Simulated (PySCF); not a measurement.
CH3Cl3Si, charge +1, doublet, geometry from GFN2-xTB (a state made from the parent by changing its charge; the spin is typed, not shown lowest); MP2/STO-3G (PySCF).

A correct input:

The PySCF input:
```python
from pyscf import gto, scf, mp

mol = gto.Mole()
mol.atom = '''
    C    -2.00424668   -0.41392756    0.05397322
    Si   -0.02869839   -0.00592694    0.00077283
    Cl    0.61613008   -1.24640386   -1.42202929
    Cl   -0.01476030    1.93265254   -0.46898025
    Cl    0.54014561   -0.45049691    1.86026918
    H    -2.11676567   -1.46265474    0.30566865
    H    -2.45099666    0.22153514    0.81057179
    H    -2.41074186   -0.20011778   -0.92831332
'''
mol.basis = 'sto-3g'
mol.charge = 1
mol.spin = 1
mol.verbose = 3
mol.build()

mf = scf.UHF(mol)
mf.kernel()

pt = mp.MP2(mf)
pt.kernel()
print('E(MP2) = %.10f' % pt.e_tot)
mf.analyze()
```

It converges to -1688.41851 Eh.

Edit:
```diff
 mol.spin = 1
+mol.max_memory = 4
 mol.build()
```

Problem. Predict the outcome of the edited job.

Solution. max_memory was typed in GB, but PySCF reads MB. The program accepts it and gives the same energy as the correct input, -1688.41851 Eh, so the result is unharmed, but the job runs several times slower (roughly 9 s against 2 s on shared cores).

Edit:
```diff
-    Si   -0.02869839   -0.00592694    0.00077283
+Si   -0.02869839   -0.00592694
```

Problem. Predict the outcome of the edited job.

Solution. The z coordinate of atom 2 was lost. The run stops with an error: `ValueError: Coordinates error in Si   -0.02869839   -0.00592694`.

Edit:
```diff
 mol.basis = 'sto-3g'
-mol.charge = 1
+mol.charge = 2
 mol.spin = 1
```

Problem. Predict the outcome of the edited job.

Solution. The charge was typed as 2. The run stops with an error: `RuntimeError: Electron number 72 and spin 1 are not consistent`.
